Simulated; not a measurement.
The gradient vanishes at this geometry of SnH4.

```xyz
5

Sn     0.0000     0.0000     0.0000
H     -1.1112     1.1519    -0.5267
H      0.2595    -1.1302    -1.2225
H     -0.6040    -0.7792     1.3665
H      1.4556     0.7574     0.3828
```
Charge 0, spin multiplicity 1.

Task: Minimum or saddle, according to frozen-core MP2/def2-TZVP with def2 ECPs, restricted?

Result: Minimum. Modes (cm⁻¹): 709, 709, 709, 785, 785, 2061, 2061, 2061, 2062. No other multiplicity that converged ends lower. Spin–orbit coupling is left out, which matters for heavy atoms.
